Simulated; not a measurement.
Results of a calculation; reference values are marked as such.
Task: The table gives one normalised radial function P(r) = r R(r) of Es in [Rn] 5f11 7s2 (r in bohr). Level of theory: scalar-relativistic Kohn-Sham, PBEsol, spin-polarised, spherical densities, finite nucleus; open shells are filled with parallel spins first (spin-orbit coupling, left out, can overturn this in heavy ions); Fermi nuclear charge, rms radius 5.85 fm (estimated from 0.836 A^(1/3) + 0.57 fm); hard spherical wall at 4 bohr (a radial shooting solver on a logarithmic mesh with Libxc functionals).

r         P
0.0021     0.0001
0.003235   0.0002
0.004943   0.0007
0.007554   0.0022
0.01164    0.0064
0.01778    0.0174
0.02739    0.0434
0.04185    0.0907
0.06446    0.1450
0.0985     0.1294
0.1505    -0.0368
0.2318    -0.2101
0.3543    -0.0329
0.5457     0.3079
0.8338     0.1294
1.284     -0.4469
1.963     -0.7704
2.999     -0.5562

Which n and l does it have? It may be an empty orbital.

Result: n = 6, l = 2: the number of nodes gives n - l - 1 = 3, the rise at small r (about r^(l+1), flatter next to the nucleus through relativity) gives l, and the extent must fit the shell. The curve is that of 6d down; the table hardly tells the two spins apart. 6d down (empty): eigenvalue 9.231 eV, 3 radial nodes at r = 0.140, 0.368, 0.926 bohr, <r> = 2.20 bohr, 90 % of the charge inside 3.04 bohr.

Time and hardware: the run behind this took 0.36 s of wall time on one thread (processor not recorded).
